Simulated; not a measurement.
Reaction (ligand exchange at a Mo–C bond): `[CH3][Mo](=[O])(=[O])[F]` + HCl → `[O]=[Mo](=[O])([F])[Cl]` + CH₄

Program: an electronic-structure code. Geometries: PBE0-D4/def2-TZVP. ΔE: electronic, gas phase. CBS: MP2 limit from def2 TZ/QZ plus the TZ coupled-cluster correction, frozen cores. This one scheme is used for every species. Functionals use def2-TZVPP. B3LYP here is the variant with VWN-RPA as its local correlation; programs differ in this. HSE06 is defined as in plane-wave codes. Elements past krypton have def2 core potentials. For Mo outer-core shells are correlated without core-valence functions, which leaves a few kJ/mol of doubt a bond.

| level | ΔE (kcal/mol) | difference from CCSD(T)/CBS |
| --- | --- | --- |
| LDA (SPW92) | -31.6 | -0.6 |
| PBE-D4 | -32.8 | -1.8 |
| revPBE-D4 | -32.9 | -1.9 |
| BLYP-D4 | -33.5 | -2.5 |
| PBE0-D4 | -31.9 | -0.9 |
| B3LYP-D4 | -32.7 | -1.7 |
| r2SCANh-D4 | -33.4 | -2.4 |
| r2SCAN0-D4 | -32.6 | -1.6 |
| HSE06-D4 | -31.9 | -0.9 |
| BHLYP-D4 | -32.0 | -1.0 |
| ωB97X-V | -31.4 | -0.4 |
| ωB97M-V | -31.0 | 0.0 |
| B2PLYP | -34.3 | -3.3 |
| PBE-QIDH | -33.3 | -2.3 |
| PBE | -32.9 | -1.9 |
| revPBE | -33.2 | -2.2 |
| BLYP | -33.7 | -2.7 |
| r2SCAN | -34.0 | -3.0 |
| PBE0 | -32.0 | -1.0 |
| B3LYP | -32.9 | -1.9 |
| r2SCANh | -33.5 | -2.5 |
| r2SCAN0 | -32.7 | -1.7 |
| HSE06 | -32.0 | -1.0 |
| BHLYP | -32.0 | -1.0 |
| CAM-B3LYP | -31.9 | -0.9 |
| LC-ωPBE | -30.9 | 0.1 |
| RPA@PBE/def2-TZVPP | -30.1 | 0.9 |
| MP2/def2-SVP | -37.6 | -6.6 |
| CCSD/def2-SVP | -30.7 | 0.3 |
| CCSD(T)/def2-SVP | -32.1 | -1.1 |
| HF/def2-TZVPP | -30.8 | 0.2 |
| MP2/def2-TZVPP | -36.0 | -5.0 |
| SCS-MP2/def2-TZVPP | -34.6 | -3.6 |
| CCSD(T)/def2-TZVPP | -30.6 | 0.4 |
| HF/def2-QZVPP | -31.2 | -0.2 |
| MP2/def2-QZVPP | -36.3 | -5.3 |
| SCS-MP2/def2-QZVPP | -35.0 | -4.0 |
| HF/CBS(def2) | -31.3 | -0.3 |
| MP2/CBS(def2) | -36.4 | -5.4 |
| CCSD/CBS(def2) | -29.7 | 1.3 |
| CCSD(T)/CBS | -31.0 | 0 |

Largest T1 diagnostic among the species: 0.025, so the coupled-cluster value is less sure than usual.

From PBE to PBE0 (25 % exact exchange), in def2-TZVPP and without D4, ΔE moves by +0.9 kcal/mol. At CCSD(T), def2-SVP lies −1.1 kcal/mol from the extrapolated value and def2-TZVPP +0.4 kcal/mol.

CCSD(T)/CBS has its own doubt, a few kJ/mol and more with outer-core shells, so smaller differences from it don't rank the levels.

Wall-clock times of runs on species here (2 to 8 atoms): revPBE-D4/def2-TZVPP single point (4 runs), 0.2 to 1.9 s each; PBE0-D4/def2-TZVPP single point (4 runs), 0.2 to 2.7 s each; r2SCANh-D4/def2-TZVPP single point (4 runs), 0.6 to 4.5 s each; wB97X-V/def2-TZVPP single point (4 runs), 0.6 to 7.5 s each; PBE0-D4/def2-TZVP relaxation (4 runs), 0.65 to 17 s each; CCSD(T)/def2-TZVPP single point (4 runs), 0.25 s to 3.4 min each. They ran on 2 to 4 threads of Arm Neoverse V1 (where recorded). Some hosts were shared, so the times are rough. The program was a development build.
